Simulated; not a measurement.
Reactions of `CCNCF`.

Program: an electronic-structure code. Geometries: PBE0-D4/def2-TZVP. ΔE: electronic, gas phase. CBS: MP2 limit from def2 TZ/QZ plus the TZ coupled-cluster correction, frozen cores. This one scheme is used for every species, atoms too. Open shells (•) are unrestricted, without spin–orbit coupling. Spin–orbit coupling would lower the free atoms: a little for C, F. For Ge outer-core shells are correlated without core-valence functions, so the limit isn't a true one: a few kJ/mol of doubt a bond, and 10 to 20 or more in all where bonds break to atoms. Scalar relativity is left out up to krypton. One conformer a species, not always the lowest.

```tsv
reaction	CCSD(T)/CBS(def2) (kcal/mol)
`CCNCF` + NH₃ → `CCNCN` + H–F	?
`CCNCF` + `C#CF` → `CCC#CF` + `NCF`	-10.0
`CCNCF` + H₂S → `CCNCS` + H–F	-1.3
`CCNCF` + `[CH3][GeH2][SH]` → `C[S][GeH2][CH3]` + `CNCF`	?
`CCNCF` + H–F → `FCNCF` + CH₄	4.3
`CCNCF` + `OCCCF` → `FCCCOCF` + `CCN`	2.4
`CCNCF` + `CC(O)(O)F` → `COC(C)(O)F` + `CNCF`	?
`CCNCF` → 3 C• + F• + 8 H• + N•	1181.8
`CCNCF` → `[CH2]` (triplet) + `CNCF`	105.1
`CCNCF` → `[CH]F` + `CCN`	90.5
```

**Question.** Fill in the missing values. (An estimate is asked.)

**Answer.** The program gave: `CCNCF` + NH₃ → `CCNCN` + H–F: +3.0 kcal/mol; `CCNCF` + `[CH3][GeH2][SH]` → `C[S][GeH2][CH3]` + `CNCF`: +4.1 kcal/mol; `CCNCF` + `CC(O)(O)F` → `COC(C)(O)F` + `CNCF`: +13.7 kcal/mol.

Largest T1 diagnostic: 0.018, for `[CH]F`.

Wall times of runs on species here (2 to 15 atoms): PBE0-D4/def2-TZVP relaxation (21 runs), 0.6 to 36 s each on 2 to 4 threads, plus one NVIDIA H100 GPU for 2 of the runs; PBE0-D4/def2-TZVP vibrational analysis (14 runs), 1.2 s to 3.1 min each on 2 to 4 threads. They ran on various AMD EPYC and Arm Neoverse processors (where recorded). Some hosts and some GPUs were shared, and the program was a development build.
